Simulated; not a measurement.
```yaml
crystal:
  periodic: [false, false, false]
  atoms:
    - {symbol: C, position_ang: [-0.204780, 1.011028, -0.007393]}
    - {symbol: Sc, position_ang: [0.211149, -1.087485, 0.028931]}
    - {symbol: Cl, position_ang: [2.039011, -1.728271, 1.255026]}
    - {symbol: Cl, position_ang: [-1.214702, -2.403997, -1.190752]}
    - {symbol: H, position_ang: [-1.281916, 1.210080, -0.056609]}
    - {symbol: H, position_ang: [0.204747, 1.527670, 0.868115]}
    - {symbol: H, position_ang: [0.246490, 1.470975, -0.897328]}
basis:
  gaussian: {orbitals: aug-cc-pVDZ, fitting: {mean_field: cc-pVTZ-jkfit}, point_charges: [{charge: 2.00, position_ang: [4.542, 0.566, 0.812]}]}
hamiltonian: {xc: {name: PBE}, pseudopotentials: {relativity: none}}
correlation: {method: rpa}
scf: {max_iter: 3}
```

```sh
$ dft run in.yaml --threads 4 --pin off --events-out ev --progress --plain --max-ram 10444MiB
```

Shortened log:

```
Error: invalid value for `basis.gaussian`: such a run doesn't read scf.max_iter; remove what it names
```

In this input the input holds a key that doesn't belong there. The input was rejected before any iteration.
